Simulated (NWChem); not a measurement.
System: BNH6O2; SMILES of its parts N.OBO

```xyz
10

B      0.0728    -0.1548    -0.5370
H      0.0480     0.0556    -1.7569
O      1.3379    -0.5433    -0.0109
H      1.2012    -1.3191     0.5403
O     -1.0369    -0.8749    -0.0012
H     -1.5861    -1.2239    -0.7047
N     -0.1067     1.4229     0.0977
H     -0.9285     1.9035    -0.2673
H      0.7260     1.9726    -0.1132
H     -0.1926     1.3471     1.1127
```
Atoms are numbered in this order, from 1.

Results from NWChem. Pople sets run with spherical d functions. All runs use the structure optimised with PBE0/def2-SVP. Core excitations by TDA in a window of 1s orbitals, non-relativistic and unshifted: absolute energies depend strongly on the exact-exchange share.

Task: Predict the results for N K edge, BHandHLYP/6-311G**. Quantities: first 1s excitation (eV); dipole oscillator strength of the first; first state with f > 0.002 (eV); dipole oscillator strength of that state.

Result: 
- first 1s excitation (eV): 400.6
- dipole oscillator strength of the first: 0.0161
- first state with f > 0.002 (eV): 400.6
- dipole oscillator strength of that state: 0.0161
